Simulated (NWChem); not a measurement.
```
           SMILES   formula  geometry optimised at
-  --------------  --------  ---------------------
A   C(#C)/C=N/C=O    C4H3NO          PBE0/def2-SVP
B     O=CO[SiH2]F  CH3FO2Si          PBE0/def2-SVP
C  O=C(O)C(F)(F)F   C2HF3O2          PBE0/def2-SVP
D     O=C1C=CC=N1    C4H3NO          PBE0/def2-SVP
```

### Question
Rank by solvation free energy in water, lowest first, as NWChem gives it at PBE0/def2-SVP with SMD on gas-phase geometries. Flexible species stand in one conformer each, which need not be the lowest.

### Answer
D (-7.8 kcal/mol), A (-5.3 kcal/mol), C (-3.8 kcal/mol), B (-1.2 kcal/mol)
